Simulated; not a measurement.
Geometry (Å), basis def2-QZVPP:
```xyz
2

Pt     0.00000     0.00000    -0.01939
H      0.00000     0.00000     1.51224
```

Output of a run of the program:

```
Functional definition: HF
integrals: 0.04 GiB planned
245 factors; integrals over basis functions are off by at most 1.8e0 eV
308 factors; integrals over basis functions are off by at most 8.0e-1 eV
mean field: 0.18 GiB planned
mean field evaluation 1: about -3235.5898 eV, gradient 2.0e1 eV
mean field evaluation 2: about -3236.4944 eV, gradient 1.7e1 eV
mean field evaluation 4: about -3237.3401 eV, gradient 1.0e0 eV
mean field evaluation 8: about -3237.3596 eV, gradient 1.6e-1 eV
mean field evaluation 16: about -3237.3610 eV, gradient 7.0e-4 eV
mean field evaluation 32: about -3234.4441 eV, gradient 4.1e0 eV
mean field evaluation 64: about -3236.9310 eV, gradient 1.1e0 eV
mean field evaluation 96: about -3234.7667 eV, gradient 1.0e0 eV
mean field evaluation 128: about -3237.4042 eV, gradient 1.2e-1 eV
mean field evaluation 160: about -3237.2923 eV, gradient 1.9e0 eV
mean field -3237.40474518 eV, -118.9724299936 hartree, gradient 2.5e-8 eV, S^2 0.755693; 20 other end points of the search recorded, 0 dependent functions left out
4 core orbitals not correlated
reference -3237.40474518 eV, -118.9724299936 hartree; 6, 5 occupied and 108, 109 virtual orbitals, 308 factors
second order -10.18369450 eV of doubles, -0.00000000 eV of singles
Total energy: -3247.58843968 eV, -119.3466738636 hartree
```

Q: Write an input that produces this run.

A: Several could match; the one computed here: 
Input:
```yaml
crystal:
  periodic: [false, false, false]
  atoms:
    - {symbol: Pt, position_ang: [-0.00000000, -0.00000000, -0.01938769]}
    - {symbol: H, position_ang: [0.00000000, 0.00000000, 1.51223965]}
basis:
  gaussian:
    orbitals: def2-QZVPP.json
    fitting: {mean_field: def2-universal-jkfit, correlation: def2-QZVPP-RIFIT.json}
magnetization: {spin_polarized: true, initial_magnetization: 1}
correlation: {method: mp2, electrons: outside_noble_gas}
```
A basis named .json is the Basis Set Exchange file of that set.
